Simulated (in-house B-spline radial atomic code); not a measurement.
Pa+: [Rn] 5f2 7s2

Computed with a radial B-spline atomic code at the basis-set limit: Dirac-Kohn-Sham relativistic LDA, spherical fractional occupations, Fermi nucleus of rms radius 5.69952 fm.

Z_r = [3n² - l(l+1)]/(2<r>); Z_e = n√(-2ε); the last column is Slater's effective charge. Values are occupation-weighted means over j. An effective charge above Z reflects the relativistic contraction of the inner shells.

```tsv
shell	electrons	ε (eV)	<r> (bohr)	Z_r	Z_e	Slater
1s	2	-111760	0.01395	107.50	90.63	90.70
2s	2	-20814	0.05778	103.85	78.23	86.85
2p	6	-17712	0.05352	93.42	72.16	86.85
3s	2	-5243.2	0.1503	89.85	58.89	79.75
3p	6	-4362.1	0.1532	81.60	53.72	79.75
3d	10	-3448.1	0.1405	74.74	47.76	69.85
4s	2	-1330.4	0.327	73.40	39.55	63.25
4p	6	-1037.3	0.3494	65.83	34.93	63.25
4d	10	-698.66	0.365	57.53	28.66	51.85
4f	14	-355.28	0.3629	49.60	20.44	40.45
5s	2	-298.81	0.6844	54.79	23.43	33.35
5p	6	-207.08	0.7658	47.67	19.51	33.35
5d	10	-100.01	0.9093	37.94	13.56	19.85
6s	2	-52.663	1.513	35.69	11.80	11.55
6p	6	-30.342	1.845	28.72	8.96	11.55
7s	2	-9.9186	3.747	19.62	5.98	3.85
5f	2	-9.7349	1.555	20.26	4.23	12.65
```

The least bound orbital is 5f7/2 at -9.423 eV, while the most diffuse is 7s1/2 (<r> = 3.747 bohr against 1.575 bohr): energy order and size order differ.

Spin-orbit splittings of the orbital energies (j = l + 1/2 above j = l - 1/2 when positive): 2p 3569 eV, 3p 820.8 eV, 3d 168.7 eV, 4p 213.2 eV, 4d 39.58 eV, 4f 10.25 eV, 5p 49.98 eV, 5d 7.408 eV, 6p 8.25 eV, 5f 0.7274 eV.

For the 1s electron the small component carries 12.3 % of the norm, the zero-frequency Breit interaction raises the level by 486.5 eV, self-energy by 331.4 eV, and vacuum polarisation lowers it by 81.22 eV.

Run time: the run behind this took 2 s on one thread (processor not recorded).
